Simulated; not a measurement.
Reactions of CH$_{9}$NO$_{2}$Si$_{2}$ (`CN([SiH3])[SiH](O)O`).

Computed with an electronic-structure code on PBE0-D4/def2-TZVP structures; ΔE is electronic, products minus reactants. CBS: MP2 limit from def2 TZ/QZ plus the TZ coupled-cluster correction, frozen cores. This one scheme is used for every species. Scalar relativity is left out up to krypton. One conformer a species, not always the lowest.

```tsv
reaction	HF/CBS(def2) (kJ/mol)
`CN([SiH3])[SiH](O)O` + `BB` → `CN([SiH3])[SiH2]O` + `BBO`	-2
`CN([SiH3])[SiH](O)O` + `N[CH2][ZnH]` → `N[CH2][Zn][SiH3]` + `CN[SiH](O)O`	37
`CN([SiH3])[SiH](O)O` + `N[Si](F)(F)F` → `O[SiH](O)N[Si](F)(F)F` + `CN[SiH3]`	-15
`CN([SiH3])[SiH](O)O` + `CN[SiH2]Cl` → `CN([SiH3])[SiH2]Cl` + `CN[SiH](O)O`	-4
`CN([SiH3])[SiH](O)O` → `CO[SiH2]N[SiH2]O`	13
`CN([SiH3])[SiH](O)O` + H₂O → `O[SiH](O)O` + `CN[SiH3]`	-64
`CN([SiH3])[SiH](O)O` → `CO[Si](N)(O)[SiH3]`	78
`CN([SiH3])[SiH](O)O` + `N[SiH2]F` → `O[SiH](O)N[SiH2]F` + `CN[SiH3]`	-9
`CN([SiH3])[SiH](O)O` + `[SiH3]B[SiH2][SiH3]` → `O[SiH](O)[SiH2][SiH3]` + `CN([SiH3])B[SiH3]`	-54
`CN([SiH3])[SiH](O)O` + `CB(N)[SiH3]` → `CB(N)[SiH2][SiH3]` + `CN[SiH](O)O`	50
```

Give the CCSD(T)/CBS values in the same order. (Estimate.)

Computed: -6, 31, -4, -3, 23, -38, 75, 0, -66, 41 kJ/mol.

Largest T1 diagnostic: 0.015, for `[SiH3]B[SiH2][SiH3]`.

Wall-clock times of runs on species here: PBE0-D4/def2-TZVP vibrational analysis (13 runs), 0.8 s to 4.2 min each. They ran on 2 to 4 threads of various AMD EPYC and Arm Neoverse processors (where recorded), plus one NVIDIA H100 GPU for one of the runs. Some shared hosts and GPUs; development build.
